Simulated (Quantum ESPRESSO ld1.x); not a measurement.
U12+, 80 electrons, occupied as [Hg] (the NIST ground configuration).

Calculated with ld1.x of Quantum ESPRESSO 7.5: scalar-relativistic Kohn-Sham, LDA (Slater exchange, Perdew-Zunger correlation), spin-polarised, spherical densities, point nucleus.

Energy parts (hartree):
total: -27930.109
kinetic: 32889.625
electron-nucleus: -70211.922
Hartree: 9843.494
exchange-correlation: -451.306

Orbitals (lengths in bohr, moments of r in powers of bohr; r(max) is where P^2 peaks):
orbital  occ.  eigenvalue (hartree)  r(max)   <1/r>       <r^4>
1s          2              -4270.68  0.0081   123.0   1.955e-07
2s          2              -804.103   0.048   28.96  0.00002679
2p          6              -669.001   0.041   24.15  0.00002443
3s          2              -208.111   0.136   10.67   0.0009459
3p          6              -170.632   0.140   9.316    0.001129
3d         10              -138.186   0.114   8.646   0.0008714
4s          2              -58.0280   0.305   4.659     0.01911
4p          6              -45.7809   0.326   4.094     0.02658
4d         10              -33.4919   0.328   3.700     0.03334
4f         14              -20.4657   0.284   3.360     0.03812
5s          2              -18.0208   0.633   2.117      0.3338
5p          6              -14.1715   0.702   1.836      0.5345
5d         10              -10.0902   0.785   1.552      0.9761
6s          2              -7.58967    1.26   1.031       4.730
6p          0              -6.33664    1.43  0.9047       7.657
7s          0              -4.21444    2.26  0.6100       38.45

The highest occupied level is 6s at -206.53 eV. The density falls to 0.001 e/bohr^3 at r = 2.40 bohr. For comparison, the ionisation energy in NIST's Atomic Spectra Database is 210 eV (theoretical). In exact Kohn-Sham theory the highest level is minus the ionisation energy; the functional's error, spin-orbit coupling or QED terms that a run lacks, the filling of open shells and the uncertainty of a tabulated value can all part the two.

Beside tabulated values, note that scalar-relativistic runs lack spin-orbit coupling.

Time and hardware: the run behind this took 0.97 s of wall time on one thread (processor not recorded).
